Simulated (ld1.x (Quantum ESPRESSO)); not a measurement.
## Configuration tests for tellurium (TM)

* Element: Te
* Generator: ld1.x (Quantum ESPRESSO) 7.5
* Type: norm-conserving Troullier–Martins (Kleinman–Bylander form)
* Functional: PW91
* Relativity: scalar-relativistic
* Frozen core: [Kr]
* Valence charge: 16
* Reference configuration: 4d10 5s2 5p2 (charge +2)
* Partial waves: 5s (bound): rc 1.70 bohr; 4d (bound): rc 1.50 bohr; 5p (bound): rc 1.50 bohr
* Local potential: the p channel
* Core correction: a·sin(br)/r model core, default radius (core density twice the valence density)

Energies are relative to the spin-unpolarised reference configuration 4d10 5s2 5p2; without spin polarisation the order of configurations can differ from experiment. The frozen-core shift is the all-electron ΔE with the core orbitals held at their reference shape minus the fully relaxed ΔE.

```
valence configuration  charge  ΔE all-electron (eV)  error AE − PS (meV)  frozen-core shift (meV)
         4d10 5s2 5p4       0               -27.784                  +44                     -4.6
         4d10 5s2 5p3      +1               -17.999                  +16                     -3.2
         4d10 5s2 5p1      +3                26.993                 +1.4                     +6.7
         4d10 5s1 5p4      +1                -8.132                 +2.3                     -3.5
          4d9 5s2 5p5       0                10.470                 -176                     +130
         4d10 5s2 5p0      +4                63.587                  -20                      +20
       4d10 5s2 5p3.5    +0.5               -23.861                  +29                     -4.0
```

A variational frozen-core shift is positive and of second order in the change. This column holds negative values, so the frozen-core run of ld1.x carries numerical noise or an error of first order here, and the column gives no more than the rough size of the effect.

Note: ghost state, extra bound levels that the all-electron valence spectrum of the same l lacks: s at -304.0 eV. A true bound ghost makes a file unfit for plane-wave use.

Time and hardware: the calculation behind this took 2 s of wall time on one thread (processor not recorded).
